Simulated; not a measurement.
Program: an electronic-structure code.

input.yaml

```yaml
crystal:
  periodic: [false, false, false]
  atoms:
    - { symbol: B, position_ang: [0.400058, -0.280211, 0.647183] }
    - { symbol: F, position_ang: [0.198685, 0.701428, 1.495451] }
    - { symbol: F, position_ang: [1.318082, -0.231139, -0.2756] }
    - { symbol: Cl, position_ang: [-1.651346, -0.845304, -2.002995] }
    - { symbol: O, position_ang: [-0.352359, -1.441834, 0.767245] }
    - { symbol: Al, position_ang: [-1.049535, -2.542791, -0.83283] }
    - { symbol: H, position_ang: [0.245022, -3.304315, -1.33629] }
    - { symbol: H, position_ang: [-2.220501, -3.220039, 0.009811] }
    - { symbol: H, position_ang: [0.550058, -0.180211, 0.647183] }
basis:
  gaussian: { orbitals: "6-31G*" }
hamiltonian:
  xc: pbe0
  dispersion: d4
neb:
  order_check: false
  images: 5
  f_tol: 0.03
  max_iterations: 8
  final_atoms:
    - { symbol: B, position_ang: [0.42918466, -0.73237107, -0.37589411] }
    - { symbol: F, position_ang: [-0.76355895, 0.17629687, 1.69195299] }
    - { symbol: F, position_ang: [1.3645913, 0.17984581, -0.33148805] }
    - { symbol: Cl, position_ang: [-0.82416442, -0.58895644, -1.72933322] }
    - { symbol: O, position_ang: [0.28929333, -1.82632264, 0.35138926] }
    - { symbol: Al, position_ang: [-1.10911767, -2.70076608, -0.41577252] }
    - { symbol: H, position_ang: [-2.47159068, -2.57044182, 0.37280224] }
    - { symbol: H, position_ang: [-0.68949698, -3.8459119, -1.42114743] }
    - { symbol: H, position_ang: [-0.3531416, -0.66187372, 1.80329084] }
  initial_path: idpp
```

Launched with:

```bash
$ dft run input.yaml --threads 2 --pin off --max-ram 3072MiB --backend cpu --events-out ev --progress --plain --runs-dir out
```

Question: What happens when this is run, and what is wrong with the input?

Answer: The last atom was typed 0.18 Å from the first. The program accepted the input, but its numbers aren't properties of this system. The run was cut off at its time limit.

```
WARN: NEB end point (image 0): max|allowed force component| = 1.384e3 eV/Å (the criterion of neb.relax_end_points is 1.000e-2). That is over neb.f_tol: it is no minimum, so the barrier can be far off. Relax it first
WARN: NEB end point (image 6): max|allowed force component| = 4.497e-2 eV/Å (the criterion of neb.relax_end_points is 1.000e-2). That is over neb.f_tol: it is no minimum, so the barrier can be far off. Relax it first
NEB iter   1: max|band force component| = 8.888e1 eV/Å  barrier→ = 0.0000 eV  barrier← = 201.7693 eV  Δτ_max = 0.2000 Å  (199 SCF iters)
NEB iter   2: max|band force component| = 2.430e1 eV/Å  barrier→ = 0.0000 eV  barrier← = 201.7693 eV  Δτ_max = 0.2000 Å  (181 SCF iters)
NEB iter   3: max|band force component| = 1.381e1 eV/Å  barrier→ = 0.0000 eV  barrier← = 201.7693 eV  Δτ_max = 0.2000 Å  (167 SCF iters)
NEB iter   4: max|band force component| = 5.797e0 eV/Å  barrier→ = 0.0000 eV  barrier← = 201.7693 eV  Δτ_max = 0.2000 Å  (165 SCF iters)
NEB iter   5: max|band force component| = 4.583e0 eV/Å  barrier→ = 0.0000 eV  barrier← = 201.7693 eV  Δτ_max = 0.2000 Å  (145 SCF iters)
NEB iter   6: max|band force component| = 2.677e0 eV/Å  barrier→ = 0.0000 eV  barrier← = 201.7693 eV  Δτ_max = 0.2000 Å  (149 SCF iters)
Error: SIGTERM received: run cancelled behind 333 evaluations of the mean field
```

A run of the PBE0-D4/6-31G* path search behind this (9 atoms in its input) was stopped at its time limit after 90 s of wall time on 2 threads of Arm Neoverse V1, with a peak memory of 0.24 GiB. The host was shared, so the time is rough. The program was a development build.
